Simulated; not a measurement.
CH₁₀BNSi₂ (`C[SiH]([SiH3])BN`) at its PBE0-D4/def2-TZVP geometry, where that method's forces vanish. The species carries charge 0 and has multiplicity 1.

```xyz
15

C    -0.9016    1.6911   -0.9827
Si   -0.0762    0.0537   -0.5433
Si   -1.6687   -1.3973    0.3830
B     1.4266    0.2576    0.7833
N     2.6189   -0.4356    0.6401
H    -1.7400    1.5419   -1.6659
H    -1.2790    2.1798   -0.0814
H    -0.1889    2.3680   -1.4596
H     0.4075   -0.6081   -1.7986
H    -2.8356   -1.5912   -0.5248
H    -2.1880   -0.8588    1.6725
H    -1.0760   -2.7366    0.6578
H     1.3116    0.9616    1.7497
H     3.3735   -0.3787    1.3047
H     2.8159   -1.0474   -0.1349
```

Q: What forces (eV/Å) does r2SCAN-D4/def2-TZVPP give on these atoms in the Gaussian-basis code of the program? (Estimate.)

A: The calculation gave: 
```
C1  -0.019  0.021 -0.008
Si2  0.040 -0.024  0.004
Si3 -0.014 -0.018  0.013
B4  -0.160  0.093  0.017
N5   0.098 -0.054 -0.005
H6   0.012  0.019  0.012
H7   0.004  0.001 -0.025
H8  -0.021 -0.003  0.009
H9  -0.001 -0.001  0.006
H10  0.014 -0.001  0.017
H11  0.005 -0.014 -0.022
H12 -0.016  0.021 -0.002
H13  0.011 -0.015 -0.011
H14  0.030 -0.012  0.007
H15  0.017 -0.015 -0.010
```

Wall times of runs on this molecule (15 atoms): PBE0-D4/def2-TZVPP single point, 4 s; r2SCAN-D4/def2-TZVPP single point, 6 s; PBE0-D4/def2-TZVP relaxation, 26 s. They ran on 4 threads of Arm Neoverse V2. The hosts were shared with other jobs. The program was a development build.
